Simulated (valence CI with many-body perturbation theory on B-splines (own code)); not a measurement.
E1 line list for Ts111+

Level of theory: relativistic CI+MBPT: four valence electrons over a frozen Dirac-Fock core [He], a basis of 11 s, 11 p, 10 d, 8 f, 5 g, 2 h functions for each j, with the one-electron correlation potential Σ1 (screened to all orders), the two-electron term Σ2, the three-electron term Σ3, Breit, model QED; selected single and double excitations, second order for the rest, scaled by the run's own slope (own B-spline code, finite nucleus).

The last digits are not significant, and no measured levels were compared; by estimate large intervals hold to a few tenths of a per cent, small ones and those within an open d or f shell to about a per cent. Among the levels kept, up to 1500 cm⁻¹ of a level comes from second order outside the variational space, and about a tenth of that is noise between levels of different J, which matters for small intervals. The start configuration was taken from a lighter ion of the sequence.

Lines 101 to 150 of 388 in falling wavelength, among levels below 389400 × 10³ cm⁻¹, chosen from the strongest by gf and those to the six lowest levels. Wavelengths and rates use the calculated energies. Electric multipoles are in the length gauge with retardation, E1 and E2 with the static RPA response of the core. Weak lines are less certain than strong ones. Lines between different terms over intervals too small for the method are left out, as are lines whose strength nearly cancels.

Levels are named by their leading jj configuration (3d3/2^4 stands for four electrons in 3d with j = 3/2), which in mixed levels can hold well under half, so a name can repeat and another be missing. Letters in brackets count levels of one name in rising energy.

```csv
λ vac (Å),Upper,Lower,A (s⁻¹),log gf,Branch %
2.937,(2s 2p3/2^3) J=2,(2s 2p1/2^2 3d3/2) J=2,3.73e+05,-8.62,0.0
2.862,(2s^2 2p1/2 3d3/2) J=1,(2s^2 2p1/2 3p1/2) J=0,1.14e+14,-0.38,0.7
2.845,(2s 2p1/2^2 3p3/2) J=1,(2s 2p1/2^2 3s) J=0,1.57e+14,-0.24,11.6
2.838,(2p1/2 2p3/2^3) J=1,(2s^2 2p1/2 3d5/2) J=2,8.57e+05,-8.51,0.0
2.835,(2p1/2 2p3/2^3) J=2,(2s^2 2p1/2 3d5/2) J=2,6.04e+04,-9.44,0.0
2.835,(2p1/2 2p3/2^3) J=2,(2s^2 2p1/2 3d5/2) J=3,7.44e+05,-8.35,0.0
2.818,(2s 2p3/2^3) J=1,(2s 2p1/2^2 3d3/2) J=1,3.68e+05,-8.88,0.0
2.816,(2s 2p3/2^3) J=1,(2s 2p1/2^2 3d3/2) J=2,7.07e+04,-9.60,0.0
2.809,(2s 2p1/2^2 3d3/2) J=1,(2s 2p1/2^2 3p1/2) J=0,1.31e+14,-0.33,7.1
2.802,(2s 2p1/2^2 3d3/2) J=2,(2s 2p1/2^2 3p1/2) J=1,1.96e+14,0.06,9.1
2.801,(2s 2p1/2^2 3d3/2) J=1,(2s 2p1/2^2 3p1/2) J=1,6.67e+13,-0.63,3.6
2.790,(2s^2 2p1/2 3p3/2) J=2,(2s^2 2p1/2 3s) J=1,2.67e+14,0.19,84.1
2.788,(2s 2p1/2^2 3p3/2) J=2,(2s 2p1/2^2 3s) J=1,2.68e+14,0.19,88.0
2.787,(2s^2 2p1/2 3d3/2) J=2,(2s^2 2p1/2 3p1/2) J=1,1.99e+14,0.06,10.4
2.787,(2s^2 2p1/2 3p3/2) J=1,(2s^2 2p1/2 3s) J=1,9.00e+13,-0.50,29.5
2.786,(2s^2 2p1/2 3p3/2) J=1,(2s^2 2p1/2 3s) J=0,1.79e+14,-0.21,58.6
2.775,(2s 2p1/2^2 3p3/2) J=1,(2s 2p1/2^2 3s) J=1,9.09e+13,-0.50,6.7
2.772,(2s^2 2p1/2 3d3/2) J=1,(2s^2 2p1/2 3p1/2) J=1,6.84e+13,-0.63,0.4
2.664,(2s 2p1/2^2 3p3/2) J=1,(2s^2 2p1/2 3p1/2) J=0,1.46e+13,-1.33,1.1
2.622,(2s^2 2p1/2 3s) J=1,(2p1/2^2 2p3/2^2) J=0,4.95e+05,-8.81,0.0
2.597,(2s 2p3/2^3) J=2,(2s^2 2p1/2 3p3/2) J=1,1.93e+06,-8.01,0.0
2.597,(2s 2p1/2^2 3p3/2) J=2,(2s^2 2p1/2 3p1/2) J=1,1.25e+11,-3.20,0.0
2.595,(2s 2p3/2^3) J=2,(2s^2 2p1/2 3p3/2) J=2,1.86e+06,-8.03,0.0
2.586,(2s 2p1/2^2 3p3/2) J=1,(2s^2 2p1/2 3p1/2) J=1,9.11e+11,-2.56,0.1
2.557,(2p1/2 2p3/2^3) J=1,(2s 2p1/2^2 3p3/2) J=1,3.55e+05,-8.98,0.0
2.554,(2p1/2 2p3/2^3) J=2,(2s 2p1/2^2 3p3/2) J=1,2.74e+06,-7.87,0.0
2.551,(2s^2 2p1/2 3s) J=1,(2p1/2^2 2p3/2^2) J=2,1.84e+07,-7.27,0.0
2.546,(2p1/2 2p3/2^3) J=1,(2s 2p1/2^2 3p3/2) J=2,2.29e+06,-8.18,0.0
2.543,(2p1/2 2p3/2^3) J=2,(2s 2p1/2^2 3p3/2) J=2,3.96e+05,-8.72,0.0
2.505,(2s^2 2p1/2 3d5/2) J=2,(2s 2p1/2^2 3s) J=1,1.81e+11,-3.07,0.0
2.502,(2s 2p3/2^3) J=1,(2s^2 2p1/2 3p3/2) J=1,2.32e+04,-10.18,0.0
2.500,(2s 2p3/2^3) J=1,(2s^2 2p1/2 3p3/2) J=2,1.54e+06,-8.36,0.0
2.479,(2s 2p1/2^2 3d3/2) J=2,(2s^2 2p1/2 3s) J=1,4.08e+11,-2.73,0.0
2.478,(2s 2p1/2^2 3d3/2) J=1,(2s^2 2p1/2 3s) J=1,1.24e+11,-3.46,0.0
2.478,(2s 2p1/2^2 3d3/2) J=1,(2s^2 2p1/2 3s) J=0,6.99e+11,-2.71,0.0
2.398,(2p1/2 2p3/2^3) J=1,(2s^2 2p1/2 3d3/2) J=1,3.26e+03,-11.07,0.0
2.395,(2p1/2 2p3/2^3) J=2,(2s^2 2p1/2 3d3/2) J=1,1.09e+04,-10.33,0.0
2.387,(2p1/2 2p3/2^3) J=1,(2s^2 2p1/2 3d3/2) J=2,7.41e+01,-12.72,0.0
2.384,(2p1/2 2p3/2^3) J=2,(2s^2 2p1/2 3d3/2) J=2,4.94e+00,-13.68,0.0
2.357,(2s 2p1/2^2 3d5/2) J=2,(2s 2p1/2^2 3p1/2) J=1,7.41e+10,-3.51,0.0
2.350,(2s^2 2p1/2 3d5/2) J=2,(2s^2 2p1/2 3p1/2) J=1,1.06e+08,-6.36,0.0
2.337,(2s 2p1/2^2 3p1/2) J=1,(2p1/2^2 2p3/2^2) J=0,5.02e+09,-4.91,0.0
2.281,(2s 2p1/2^2 3p1/2) J=1,(2p1/2^2 2p3/2^2) J=2,5.44e+09,-4.90,0.0
2.268,(2s^2 2p1/2 3p1/2) J=1,(2s 2p1/2 2p3/2^2) J=1 [b],4.92e+09,-4.94,0.0
2.268,(2s^2 2p1/2 3p1/2) J=1,(2s 2p1/2 2p3/2^2) J=1 [a],1.63e+09,-5.42,0.0
2.265,(2s^2 2p1/2 3p1/2) J=1,(2s 2p1/2 2p3/2^2) J=2 [b],6.90e+09,-4.80,0.0
2.253,(2s^2 2p1/2 3p1/2) J=1,(2s 2p1/2 2p3/2^2) J=0,2.69e+09,-5.21,0.0
2.211,(2s^2 2p1/2 3p1/2) J=0,(2s 2p1/2 2p3/2^2) J=1 [b],1.31e+09,-6.02,0.0
2.211,(2s^2 2p1/2 3p1/2) J=0,(2s 2p1/2 2p3/2^2) J=1 [a],1.56e+10,-4.94,0.0
2.170,(2s^2 2p1/2 3p1/2) J=1,(2s 2p1/2 2p3/2^2) J=2 [a],2.26e+07,-7.32,0.0
```

Time and hardware: the run behind this needed 2.1 min of wall time on one thread of Intel Xeon Platinum 8259CL (Skylake/Cascade Lake). The host was shared with other jobs, which can slow a run.
